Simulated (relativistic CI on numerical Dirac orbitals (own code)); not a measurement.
# Forbidden lines of Rf XXII

These numbers are calculated, not measured: Dirac-Coulomb-Breit CI, separate exchange-only KLI orbitals for each configuration, model QED (radiative potential, 1s self-energy scaled to tabulated hydrogen-like ionisation energies), unscaled Slater integrals (own radial code, finite nucleus).

Configuration list (outside the closed core [Xe] 4f14 5d10): 5f³6s², 5f⁵, 5f⁴6s, 5f³6s6p, 5f²6s²6p, 5f²6s6p², 5f²6s²5g, 5f²6s²6d, 5f6s²6p6d, 5f²6s²7s, 5f6s²6p², 5f6s6p³, 6s²6p³, 6s²5g6p², 6s²6p²6d, 6s²6p²7s. Double excitations out of closed p, d and f shells are left out; levels of such configurations are missing from the list, as are those of other unlisted configurations, and high levels can miss mixing partners.

```
λ vac (Å)                Lower                Upper  Type   A (s⁻¹)  E lower (eV)  E upper (eV)
   1710.2   5f³6s² ⁴I°11/2 [3]  5f³6s² ²H°11/2 [21]    M1  1.55e+02        3.5948       10.8443
   1852.2   5f³6s² ⁴I°11/2 [3]   5f³6s² ⁴G°9/2 [18]    M1  1.65e+02        3.5948       10.2889
   1908.5    5f³6s² ⁴I°9/2 [1]    5f³6s² ²G°7/2 [9]    M1  1.23e+02        0.0000        6.4964
   2064.1    5f³6s² ⁴F°3/2 [2]   5f³6s² ⁴D°5/2 [15]    M1  2.77e+02        2.8592        8.8660
   2097.4    5f³6s² ⁴F°3/2 [2]   5f³6s² ⁴D°1/2 [13]    M1  4.93e+02        2.8592        8.7706
   2202.7    5f³6s² ⁴S°3/2 [7]   5f³6s² ²D°5/2 [23]    M1  2.39e+02        6.2136       11.8424
   2259.7    5f³6s² ²G°9/2 [5]  5f³6s² ²H°11/2 [21]    M1  4.16e+02        5.3575       10.8443
   2304.2   5f³6s² ⁴I°11/2 [3]  5f³6s² ²K°13/2 [16]    M1  1.24e+03        3.5948        8.9757
   2314.2    5f³6s² ⁴I°9/2 [1]    5f³6s² ²G°9/2 [5]    M1  6.15e+02        0.0000        5.3575
   2319.2    5f³6s² ²G°7/2 [9]   5f³6s² ²D°5/2 [23]    M1  2.99e+02        6.4964       11.8424
   2477.5   5f³6s² ⁴I°13/2 [6]  5f³6s² ²H°11/2 [21]    M1  8.40e+01        5.8398       10.8443
   2514.2    5f³6s² ²G°9/2 [5]   5f³6s² ⁴G°9/2 [18]    M1  6.33e+02        5.3575       10.2889
   2556.2   5f³6s² ⁴G°7/2 [11]   5f³6s² ²H°9/2 [24]    M1  5.75e+02        7.6216       12.4719
   2604.7    5f³6s² ⁴S°3/2 [7]   5f³6s² ²D°3/2 [22]    M1  9.26e+02        6.2136       10.9736
   2626.0   5f³6s² ⁴I°13/2 [6]  5f³6s² ²L°15/2 [20]    M1  4.37e+02        5.8398       10.5612
   2937.4    5f³6s² ⁴G°5/2 [4]   5f³6s² ⁴D°5/2 [15]    M1  2.50e+02        4.6451        8.8660
   2954.3    5f³6s² ⁴F°5/2 [8]   5f³6s² ²G°7/2 [19]    M1  7.71e+02        6.2984       10.4951
   3100.6    5f³6s² ²G°7/2 [9]   5f³6s² ²G°7/2 [19]    M1  2.59e+02        6.4964       10.4951
   3183.3  5f³6s² ²H°11/2 [12]  5f³6s² ⁴G°11/2 [25]    M1  3.87e+02        8.6688       12.5636
   3269.2    5f³6s² ²G°7/2 [9]   5f³6s² ⁴G°9/2 [18]    M1  2.57e+02        6.4964       10.2889
   3307.3    5f³6s² ²G°9/2 [5]   5f³6s² ⁴F°9/2 [17]    M1  1.98e+02        5.3575        9.1062
   3449.0    5f³6s² ⁴I°9/2 [1]   5f³6s² ⁴I°11/2 [3]    M1  8.10e+02        0.0000        3.5948
   3605.0    5f³6s² ⁴F°3/2 [2]    5f³6s² ⁴F°5/2 [8]    M1  3.69e+02        2.8592        6.2984
   3683.8   5f³6s² ⁴F°9/2 [17]   5f³6s² ²H°9/2 [24]    M1  2.45e+02        9.1062       12.4719
   3696.2    5f³6s² ⁴F°3/2 [2]    5f³6s² ⁴S°3/2 [7]    M1  3.31e+02        2.8592        6.2136
   3744.3    5f³6s² ²G°9/2 [5]  5f³6s² ²H°11/2 [12]    M1  8.02e+01        5.3575        8.6688
   3953.8   5f³6s² ⁴I°13/2 [6]  5f³6s² ²K°13/2 [16]    M1  1.21e+02        5.8398        8.9757
   3956.3  5f³6s² ²K°15/2 [10]  5f³6s² ²L°15/2 [20]    M1  2.56e+02        7.4274       10.5612
   4165.5    5f³6s² ⁴G°5/2 [4]   5f³6s² ⁴G°7/2 [11]    M1  4.29e+02        4.6451        7.6216
   5522.7   5f³6s² ⁴I°11/2 [3]   5f³6s² ⁴I°13/2 [6]    M1  1.73e+02        3.5948        5.8398
```

Terms are leading LS components. Brackets give the number of a level in order of energy, since labels repeat. The list gives strong lines, with weight on those to low levels, among the lowest 200 of 1906 levels, so that lines to higher ones, which can be the strongest, are missing. Levels whose partners in the same complex of configurations lie outside the list can be far off, and so can their lines. Rates are taken at the computed energies, electric ones in the length gauge.

At this charge transitions that keep the count of f electrons are usually good to a few per cent. Terms inside the open d or f shell come out 10 to 20 % too wide with unscaled integrals. Levels that differ in their count of f electrons can be misplaced by several ten thousand cm⁻¹, since the correlation energy of f electrons is missing or only estimated; rates across such gaps can be off by orders of magnitude.

LS names give the leading component of a level, which can be under half, so a name can repeat, a term be missing and a line seem to break the LS rules.

Timing: the calculation behind this took 3.4 s (wall time) on one thread of Arm Neoverse N1. The host was shared with other jobs, which can slow a run.
